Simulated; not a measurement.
C12H14Mn²⁺, that is [Mn(C5H4Me)2]+ with one electron fewer, relaxed as a doublet with UKS PBE-D4/def2-SVP, starting from the PBE-D4/def2-SVP geometry of the charge +1 triplet. Force threshold 0.03 eV/Å.

The relaxed charge 2 doublet is spin-contaminated (final ⟨S²⟩ up to 1.43, 0.75 for a pure state). At PBE0-D4/def2-TZVP a quartet of charge 2 lies 1.02 eV below the doublet, each at its own geometry.

Start:

```csv
atom,x (Å),y (Å),z (Å)
Mn1,-0.0031,0.0015,-0.0006
C2,-0.8675,-0.8395,1.8513
C3,-1.7787,-2.0130,2.0027
C4,0.5691,-0.8650,1.8705
C5,1.0627,0.4804,1.7271
C6,-0.0796,1.3499,1.5878
C7,-1.2607,0.5275,1.6474
H8,-2.7438,-1.8625,1.4825
H9,-2.0061,-2.1492,3.0829
H10,-1.3137,-2.9520,1.6466
H11,1.1864,-1.7681,1.9706
H12,2.1168,0.7869,1.7343
H13,-0.0564,2.4411,1.4699
H14,-2.2956,0.8817,1.5468
C15,0.8698,0.8379,-1.8506
C16,1.7887,2.0056,-1.9998
C17,1.2544,-0.5317,-1.6480
C18,0.0684,-1.3469,-1.5904
C19,-1.0686,-0.4705,-1.7295
C20,-0.5666,0.8723,-1.8711
H21,1.3233,2.9498,-1.6583
H22,2.0320,2.1309,-3.0778
H23,2.7459,1.8553,-1.4651
H24,2.2869,-0.8924,-1.5461
H25,0.0385,-2.4380,-1.4731
H26,-2.1244,-0.7708,-1.7386
H27,-1.1782,1.7791,-1.9714
```

```
step  energy (eV)  largest force component (eV/Å)  SCF passes
   1  -43940.3659                           0.977          92
   2  -43940.5223                           0.630          48
   3  -43940.6282                           0.409          50
   4  -43940.6818                           0.550          51
   5  -43940.7299                           0.460          48
   6  -43940.7708                           0.408          54
   7  -43940.8043                           0.428          50
   8  -43940.8378                           0.318          45
   9  -43940.8944                           0.222          49
  10  -43940.9293                           0.199          52
  11  -43940.9399                           0.158          41
  12  -43940.9464                           0.082          41
  13  -43940.9482                           0.026          42
```

Force components are those of the run's own axes.

End:

```xyz
27

Mn   -0.206   -0.402   -0.116
C    -0.811   -0.835    1.931
C    -1.555   -2.048    2.337
C     0.634   -0.690    1.877
C     0.944    0.624    1.439
C    -0.303    1.313    1.182
C    -1.380    0.412    1.465
H    -2.578   -2.097    1.916
H    -1.682   -1.994    3.450
H    -1.000   -2.988    2.150
H     1.364   -1.476    2.126
H     1.952    1.044    1.316
H    -0.403    2.359    0.863
H    -2.453    0.636    1.380
C     0.915    0.804   -1.657
C     1.937    1.869   -1.536
C     1.151   -0.611   -1.783
C    -0.105   -1.257   -2.041
C    -1.145   -0.254   -2.029
C    -0.524    1.000   -1.773
H     1.578    2.762   -0.987
H     2.160    2.226   -2.572
H     2.895    1.507   -1.119
H     2.133   -1.105   -1.732
H    -0.254   -2.339   -2.195
H    -2.221   -0.429   -2.187
H    -1.041    1.969   -1.705
```

By distances, no bond broke or formed. The bond that changes most is Mn1–C5, from 2.09 to 2.19 Å (atoms count from 1).

No frequencies were taken in this run, so the end may be a saddle point.

It took 73 s on 2 threads of AMD EPYC 7R13 on a shared host and a share (18 GiB) of an NVIDIA H100 80GB HBM3, peak host memory 0.95 GiB.
